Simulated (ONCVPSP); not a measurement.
An odd input for ONCVPSP 4.0.1 (Np)

Command:

```bash
oncvpsp.x < Np.dat > Np.out
```

Input:

```
# ATOM AND REFERENCE CONFIGURATION
# atsym  z   nc   nv     iexc    psfile
  Np 93.00   13    4        4      upf
#
#   n    l    f
    1    0    2.00
    2    0    2.00
    2    1    6.00
    3    0    2.00
    3    1    6.00
    3    2   10.00
    4    0    2.00
    4    1    6.00
    4    2   10.00
    4    3   14.00
    5    0    2.00
    5    1    6.00
    5    2   10.00
    5    3    4.00
    6    0    2.00
    6    1    6.00
    6    2    1.00
#
# PSEUDOPOTENTIAL AND OPTIMIZATION
# lmax
    3
#
#   l,   rc,      ep,       ncon, nbas, qcut
    0    2.55    0.00    3    7    4.90
    1    2.75    0.00    5    8   40.00
    2    4.00    0.00    3    8    4.00
    3    1.75    0.00    4    9    8.30
#
# LOCAL POTENTIAL
# lloc, lpopt,  rc(5),   dvloc0
    4    5    1.30    0.00
#
# VANDERBILT-KLEINMAN-BYLANDER PROJECTORs
# l, nproj, debl
    0    2    3.20
    1    2    1.50
    2    2    1.30
    3    1    2.40
#
# MODEL CORE CHARGE
# icmod, fcfact, rcfact
    2    0.60    0.85
#
# LOG DERIVATIVE ANALYSIS
# epsh1, epsh2, depsh
   -4.00    5.00    0.02
#
# OUTPUT GRID
# rlmax, drl
    6.00    0.01
#
# TEST CONFIGURATIONS
# ncnf
    4
# nvcnf
#   n    l    f
    5
    5    3    4.00
    6    0    2.00
    6    1    6.00
    6    2    1.00
    7    0    2.00
#
    5
    5    3    4.00
    6    0    2.00
    6    1    6.00
    6    2    1.00
    7    0    1.00
#
    4
    5    3    4.00
    6    0    2.00
    6    1    6.00
    6    2    0.00
#
    5
    5    3    3.00
    6    0    2.00
    6    1    6.00
    6    2    2.00
    7    0    2.00
#
```

Output (end):

```

    Fraction of norm inside rc  0.980885
    Optimizing pswf for qcut=   4.91 a_B^-1,  ecut=  12.03 Ha
    Residual kinetic energy error=  9.31D-07 Ha

    Energy error per electron        Cutoff
         Ha          eV             Ha
         0.01000     0.27211        3.73
         0.00100     0.02721        7.37
         0.00010     0.00272        9.12
         0.00001     0.00027       10.76

Calculating optimized projector #   2

 for l=   0

    Fraction of norm inside rc  0.135134
    Optimizing pswf for qcut=   4.91 a_B^-1,  ecut=  12.03 Ha
    Residual kinetic energy error=  4.42D-06 Ha

    Energy error per electron        Cutoff
         Ha          eV             Ha
         0.01000     0.27211        4.41
         0.00100     0.02721        8.04
         0.00010     0.00272        9.98
         0.00001     0.00027       11.68

WARNING wellstate: moderately localized bound state found for n= 7 l=  1
WARNING scattering state with energy  0.05000000
WARNING will be used for the first projector

   Wellstate for l =  1  n =  8
     eigenvalue =   0.0500
     asymptotic potential =   0.5500
     half-point radius =  7.4301

Calculating optimized projector #   1

 for l=   1

    Fraction of norm inside rc  0.939248
    Optimizing pswf for qcut=  40.00 a_B^-1,  ecut= 800.00 Ha
    Residual kinetic energy error= -1.39D+01 Ha
 ERROR pspot:  first pseudo wave function has node,          program will stop
 ERROR pspot: try changing psp parameters for this l
```

Task: This input was made by a single change from one that runs to its end. What was changed?

Result: The change: qcut of l = 1 set to 40.00. The program stops during the generation: "ERROR pspot: first pseudo wave function has node, program will stop". Messages: WARNING scattering state with energy 0.05000000; WARNING wellstate: moderately localized bound state found for n= 7 l= 0; WARNING wellstate: moderately localized bound state found for n= 7 l= 1.

Time and hardware: of two timed runs behind this (1 unconverged or failed), the shorter lasted 0.93 s of wall time and the longer 8.2 s, on one thread (processor not recorded).
